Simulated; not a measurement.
Polarisability of the uranium ion U4+, [Rn] 5f2, at imaginary frequency. All-electron calculation, scalar-relativistic Kohn-Sham, exchange-only LDA, spin-unpolarised, spherical densities, finite nucleus; Fermi nuclear charge, rms radius 5.8571 fm. Program: a radial shooting solver on a logarithmic mesh with Libxc functionals. Response by self-consistent Sternheimer equations with the Hartree and adiabatic exchange-only LDA kernel, the relativistic mass of each level held fixed and spin-orbit coupling left out.

w (hartree),alpha1(iw) (bohr^3)
0.00266,7.974
0.0143,7.970
0.0360,7.950
0.0697,7.886
0.118,7.742
0.186,7.484
0.280,7.098
0.413,6.561
0.605,5.805
0.892,4.755
1.35,3.458
2.12,2.160
3.59,1.123
6.94,0.4388
17.5,0.1027

Static values: alpha1 = 7.974 bohr^3 (1.182 angstrom^3; uncoupled 15.03).

Cost: the calculation behind this needed 1.2 s (wall time) on one thread (processor not recorded).
